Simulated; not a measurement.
Program: an electronic-structure code.

Input file:

```yaml
crystal:
  periodic: [false, false, false]
  atoms:
    - { symbol: Zn, position_ang: [-0.040364, -0.38314, 0.046959] }
    - { symbol: S, position_ang: [0.110989, -1.718624, 1.924696] }
    - { symbol: C, position_ang: [-0.053053, 0.419506, -1.736798] }
    - { symbol: H, position_ang: [-0.543319, 0.246953, 2.213667] }
    - { symbol: F, position_ang: [-0.718106, 1.069384, 1.702523] }
    - { symbol: H, position_ang: [1.421453, -1.377453, 2.111222] }
    - { symbol: H, position_ang: [-0.169752, 1.51774, -1.646882] }
    - { symbol: H, position_ang: [0.889072, 0.202839, -2.278549] }
    - { symbol: H, position_ang: [-0.89672, 0.022796, -2.336837] }
magnetization:
  spin_polarized: true
basis:
  gaussian: { orbitals: def2-SVP }
hamiltonian:
  xc: blyp
  dispersion: d4
neb:
  order_check: false
  images: 7
  f_tol: 0.05
  max_iterations: 8
  final_atoms:
    - { symbol: Zn, position_ang: [-0.39617121, 0.63735713, 0.14558923] }
    - { symbol: S, position_ang: [0.1747877, -1.71966398, 1.81832601] }
    - { symbol: C, position_ang: [-0.05483027, 0.46593189, -1.75940005] }
    - { symbol: H, position_ang: [-0.37110081, -0.5725954, 2.36446232] }
    - { symbol: F, position_ang: [-0.82665062, 1.16877657, 1.82295634] }
    - { symbol: H, position_ang: [1.44134731, -1.25582348, 2.02055273] }
    - { symbol: H, position_ang: [0.07119074, 1.45981096, -2.23294927] }
    - { symbol: H, position_ang: [0.86352081, -0.13013798, -1.92893094] }
    - { symbol: H, position_ang: [-0.90189366, -0.05365471, -2.25060537] }
  initial_path: idpp
  relax_end_points: true
```

Launched with:

```bash
$ dft run input.yaml --threads 4 --pin off --max-ram 5120MiB --backend cpu --events-out ev --progress --plain --runs-dir out
```

Q: What does the program answer?

A: The input was rejected before any iteration.

```
Error: invalid value for `basis.gaussian`: such a run doesn't read neb.relax_end_points; remove what it names
```

The BLYP-D4/def2-SVP path search behind this (9 atoms in its input) lasted 0.04 s of wall time on 4 threads of Arm Neoverse N1. The host was shared, and the program was a development build.
